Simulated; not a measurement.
Breaking the Pb1–F3 bond in FHPb (SMILES [F][PbH]) (multiplicity 1 held, fragments rigid). Energies count from the point at 2.069 Å.
Geometry at that point (charge 0, multiplicity 1):
```xyz
3

Pb    -0.06390    -0.11972     0.14987
H     -1.03985    -1.07339    -1.12735
F      0.69770     1.21004    -1.24024
```

```csv
level,energy at R = 6.621 Å (kcal/mol),cost
R-HF/def2-SVP,157.10,-
U-HF/def2-SVP,60.47,-
R-MP2/def2-SVP,139.15,-
U-MP2/def2-SVP,102.42,-
R-SCS-MP2/def2-SVP,134.41,-
U-SCS-MP2/def2-SVP,99.03,-
U-CCSD/def2-SVP,93.69,-
R-CCSD(T)/def2-SVP,-693.82,-
U-CCSD(T)/def2-SVP,95.52,-
"CASSCF(6,4)/def2-SVP",76.74,-
"SC-NEVPT2 on CASSCF(6,4)/def2-SVP",104.87,×1
"FIC-NEVPT4(SD) on CASSCF(6,4)/def2-SVP",96.51,×1
"FIC-MRCISD on CASSCF(6,4)/def2-SVP",92.67,-
"FIC-MRCISD+Q on CASSCF(6,4)/def2-SVP",94.40,×1
```

The rows run from -693.82 (R-CCSD(T)/def2-SVP) to 157.10 kcal/mol (R-HF/def2-SVP). In def2-SVP the value moves R-HF 157.10, R-MP2 139.15, R-CCSD(T) -693.82, a shift of -850.91 from R-HF to R-CCSD(T). The R-CCSD(T) value is a failure of the method, not the bond's true energy: on a closed-shell reference the perturbative triples diverge as the bond breaks (-1.29 hartree at 6.621 Å, with T1 = 0.36), so the curve turns over and collapses.

Restricted levels (R-, RO-) in cc, def2 and unpolarised 6-31G sets keep to the state of the molecule at rest. Unrestricted levels (U-) break spin symmetry where that is lower. Active spaces are followed from a long bond inwards. Curves can end on different states.

Cores are frozen in the correlated methods. Filled d and f shells under p-block atoms count as core.

Doubts at one or more of the structures used: a restricted determinant that unrestricted orbitals would lower (R-HF/def2-SVP, R-MP2/def2-SVP, R-SCS-MP2/def2-SVP, R-CCSD(T)/def2-SVP); a spin-contaminated determinant (U-HF/def2-SVP, U-MP2/def2-SVP, U-SCS-MP2/def2-SVP, U-CCSD/def2-SVP, U-CCSD(T)/def2-SVP); other coupled-cluster roots lie near (R-CCSD(T)/def2-SVP); T1 above 0.05 (R-CCSD(T)/def2-SVP); active orbitals that take no part (CASSCF(6,4)/def2-SVP, SC-NEVPT2 on CASSCF(6,4)/def2-SVP, FIC-NEVPT4(SD) on CASSCF(6,4)/def2-SVP, FIC-MRCISD on CASSCF(6,4)/def2-SVP, FIC-MRCISD+Q on CASSCF(6,4)/def2-SVP).

Codes used: unnamed code (Gaussian orbitals). Each number belongs to the level named beside it. In def2 rows elements past Kr take small-core potentials, without spin–orbit coupling.

Costs are rough ratios of core time to FIC-NEVPT4(SD) on CASSCF(6,4)/def2-SVP (about 2.1 s over the structures, on one shared machine); a dash marks a level with no comparable run of its own.

The program is an electronic-structure code.
